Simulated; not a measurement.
**Cost against result**

The pair of Li⁺ (SMILES [Li+], atom 1) and C$_{2}$H$_{4}$O$_{2}$ (SMILES COC=O, atoms 2–9), both closed shells, in one local arrangement (a lower one may exist), relaxed at PBE0-D4/def2-TZVP:

```xyz
9
angstrom
Li -0.6614 0.4353 -2.9692
C 1.0073 -0.2939 0.7963
O -0.3987 -0.0113 0.9646
C -1.1105 0.2440 -0.0721
O -0.6965 0.2717 -1.2262
H 1.5031 0.5676 0.3512
H 1.3809 -0.4777 1.7984
H 1.1313 -1.1761 0.1700
H -2.1556 0.4405 0.1871
```

Interaction energies are counterpoise-corrected; the time is that of the whole pair.

Program: an electronic-structure code. Basis: as named in each row. Cores are frozen in the correlated methods. The outer core shell of Li, Na, Mg and K is correlated. B3LYP uses VWN-RPA correlation. Extrapolation: Hartree–Fock as exp(−7.88 √X), correlation as X^−2.97.

Times are rough, for one single point on 4 threads of a shared host (Intel Xeon 6975P-C).

The estimate by CCSD(T) at an estimated basis limit (MP2 extrapolated from triple and quadruple zeta, plus CCSD(T) − MP2 in triple zeta) is -181.9 kJ/mol.

```json
{"method": "HF", "basis": "STO-3G", "time (s)": "under 1", "interaction energy (kJ/mol)": "-236.7", "method less estimate": "-54.8"}
{"method": "PBE-D4", "basis": "STO-3G", "time (s)": "under 1", "interaction energy (kJ/mol)": "-250.5", "method less estimate": "-68.6"}
{"method": "SPW92", "basis": "def2-SVP", "time (s)": "under 1", "interaction energy (kJ/mol)": "-196.9", "method less estimate": "-15.0"}
{"method": "PBE-D4", "basis": "def2-SVP", "time (s)": "under 1", "interaction energy (kJ/mol)": "-189.6", "method less estimate": "-7.7"}
{"method": "PBE0-D4", "basis": "def2-SVP", "time (s)": "under 1", "interaction energy (kJ/mol)": "-192.9", "method less estimate": "-11.0"}
{"method": "B3LYP-D4", "basis": "6-31G", "time (s)": "under 1", "interaction energy (kJ/mol)": "-202.0", "method less estimate": "-20.1"}
{"method": "PBE-D4", "basis": "def2-TZVPPD", "time (s)": "1", "interaction energy (kJ/mol)": "-185.1", "method less estimate": "-3.2"}
{"method": "CCSD(T)", "basis": "def2-SVP", "time (s)": "1", "interaction energy (kJ/mol)": "-179.2", "method less estimate": "2.7"}
{"method": "BLYP-D4", "basis": "def2-TZVPPD", "time (s)": "1", "interaction energy (kJ/mol)": "-188.6", "method less estimate": "-6.6"}
{"method": "PBE0-D4", "basis": "def2-TZVPPD", "time (s)": "1", "interaction energy (kJ/mol)": "-189.1", "method less estimate": "-7.2"}
{"method": "wB97M-V", "basis": "def2-SVP", "time (s)": "1", "interaction energy (kJ/mol)": "-191.7", "method less estimate": "-9.8"}
{"method": "revPBE-D4", "basis": "def2-TZVPPD", "time (s)": "1", "interaction energy (kJ/mol)": "-180.5", "method less estimate": "1.4"}
{"method": "B3LYP-D4", "basis": "def2-TZVPPD", "time (s)": "1", "interaction energy (kJ/mol)": "-192.6", "method less estimate": "-10.7"}
{"method": "HSE06-D4", "basis": "def2-TZVPPD", "time (s)": "2", "interaction energy (kJ/mol)": "-189.0", "method less estimate": "-7.1"}
{"method": "r2SCAN-D4", "basis": "def2-TZVPPD", "time (s)": "2", "interaction energy (kJ/mol)": "-180.1", "method less estimate": "1.8"}
{"method": "B2PLYP", "basis": "def2-TZVPPD", "time (s)": "3", "interaction energy (kJ/mol)": "-186.6", "method less estimate": "-4.7"}
{"method": "wB97X-V", "basis": "def2-TZVPPD", "time (s)": "3", "interaction energy (kJ/mol)": "-186.4", "method less estimate": "-4.5"}
{"method": "B97M-V", "basis": "def2-TZVPPD", "time (s)": "4", "interaction energy (kJ/mol)": "-182.8", "method less estimate": "-0.9"}
{"method": "wB97M-V", "basis": "def2-TZVPPD", "time (s)": "4", "interaction energy (kJ/mol)": "-186.6", "method less estimate": "-4.7"}
{"method": "MP2", "basis": "def2-QZVPPD", "time (s)": "11", "interaction energy (kJ/mol)": "-178.3", "method less estimate": "3.6"}
{"method": "CCSD(T)", "basis": "def2-TZVPPD", "time (s)": "33", "interaction energy (kJ/mol)": "-177.5", "method less estimate": "4.4"}
```

The T1 diagnostic stays at or below 0.017.
